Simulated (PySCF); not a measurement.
# Substituent chemical shifts

Parent skeleton `[OH:1][SiH:2]([OH:3])[O:4][SiH3:5]`; one hydrogen on atom 5 is replaced by X. Hydrogens on one atom are averaged.

- geometry: GFN2-xTB
- PBE0/pcSseg-1 with gauge-including orbitals
- program: PySCF 2.14
- non-relativistic, one conformer, isolated molecule, rapidly exchanging positions averaged

Referencing at the same level of theory: H2O for ¹⁷O; TMS for ²⁹Si, ¹H.

Parent (X = H): O1/O3 52.4, Si2 -63.9, O4 52.9, Si5 -45.2, H(Si2) 4.58, H(Si5) 5.20 ppm. Effects are Δδ = δ(X) − δ(H), positive for deshielding.

Question: Order these by the shift of H(Si2), most shielded first.
A. X = CF3
B. X = nPr
C. X = CONH2

Answer: C (-0.32 ppm), A (-0.18 ppm), B (-0.03 ppm).

Question: Order these by the shift of H(Si5), most shielded first.
A. X = OiPr
B. X = NHCHO
C. X = PH2

Answer: B (-0.15 ppm), A (+0.01 ppm), C (+0.53 ppm).

Question: Order these by the shift of Si5, most shielded first.
A. X = CONH2
B. X = nPr
C. X = OSiH3
D. X = NHCHO
E. X = OCH3
F. X = PH2

Answer: A (-11.4 ppm), D (-9.2 ppm), C (-2.7 ppm), E (+9.6 ppm), F (+19.1 ppm), B (+22.1 ppm).

Unscaled 17O shifts of doubly bonded oxygen tend to come out too high, by tens of ppm or more. Experimental scales use liquid or dissolved standards, which lie at an offset from isolated H2O (liquid H2O: subtract about 36 ppm).

Run times: 10 timed runs behind this (PBE0/pcSseg-1 NMR shielding; inputs of 11 to 21 atoms) needed 9.1 s to 1.9 min of wall time each (median 38 s), on one thread of Arm Neoverse N1 or Arm Neoverse V1. The hosts were shared, so the times are rough.
